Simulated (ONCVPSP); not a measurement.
Cutoff test, No (Z = 102), ONCV

- Element: nobelium
- Generator: ONCVPSP 4.0.1
- Type: optimised norm-conserving Vanderbilt (ONCV)
- Functional: LDA (Perdew-Zunger)
- Relativity: scalar-relativistic
- Frozen core: [Xe] 4f14 5d10
- Valence charge: 24
- Reference configuration: 5f13 6s2 6p6 (charge +3)
- Partial waves: 6s: rc 1.90 bohr, ncon 3, nbas 6, qcut 8.2 1/bohr, 1 projector; 6p: rc 1.60 bohr, ncon 4, nbas 7, qcut 4.6 1/bohr, 3 projectors, debl 2.4 Ha; d scattering state at 0.02 Ha: rc 2.10 bohr, ncon 4, nbas 7, qcut 4.2 1/bohr, 2 projectors, debl 1.4 Ha; 5f: rc 1.25 bohr, ncon 4, nbas 8, qcut 12.7 1/bohr, 2 projectors, debl 2.2 Ha
- Local potential: polynomial inside 1.10 bohr (lpopt 5, dvloc0 2 Ha)
- Core correction: none

In the d channel the program set the typed energies aside and used 0.050, 1.450 Ha.

Problem. For each optimised wave give the share of its norm inside rc, the residual kinetic energy above qcut (Ha) and the cutoffs (Ha) for errors of 10, 1, 0.1 and 0.01 mHa per electron.

Solution.

```json
{"wave": "6s", "norm inside rc": "0.956", "residual KE": "1.9e-07", "10 mHa": "14.5", "1 mHa": "18.6", "0.1 mHa": "21.6", "0.01 mHa": "24.2"}
{"wave": "6p", "norm inside rc": "0.621", "residual KE": "1.7e-02", "10 mHa": "13.4", "1 mHa": "50.2", "0.1 mHa": "59.6", "0.01 mHa": "82.2"}
{"wave": "p projector 2", "norm inside rc": "0.040", "residual KE": "5.0e-03", "10 mHa": "5.8", "1 mHa": "16.6", "0.1 mHa": "46.7", "0.01 mHa": "60.0"}
{"wave": "p projector 3", "norm inside rc": "0.031", "residual KE": "1.7e-02", "10 mHa": "12.1", "1 mHa": "26.6", "0.1 mHa": "55.5", "0.01 mHa": "92.8"}
{"wave": "d projector 1", "norm inside rc": "0.136", "residual KE": "1.2e-04", "10 mHa": "5.5", "1 mHa": "7.2", "0.1 mHa": "9.5", "0.01 mHa": "33.3"}
{"wave": "d projector 2", "norm inside rc": "0.072", "residual KE": "2.5e-04", "10 mHa": "6.4", "1 mHa": "7.8", "0.1 mHa": "14.4", "0.01 mHa": "39.7"}
{"wave": "5f", "norm inside rc": "0.766", "residual KE": "2.9e-05", "10 mHa": "59.7", "1 mHa": "68.9", "0.1 mHa": "76.2", "0.01 mHa": "125.2"}
{"wave": "f projector 2", "norm inside rc": "0.029", "residual KE": "7.2e-06", "10 mHa": "48.6", "1 mHa": "61.8", "0.1 mHa": "71.7", "0.01 mHa": "79.9"}
```

The occupied waves need 69 Ha and 76 Ha for 1 and 0.1 mHa. Note: ghosts flagged at negative energy: s at -242.1 eV; GHOST(+) flagged for d at 150.2 eV, p at 197.5 eV. A true bound ghost makes a file unfit for plane-wave use. 3 of 4 tests not solved or not reliable.

The ONCVPSP run behind this took 4.5 s of wall time on one thread (processor not recorded).
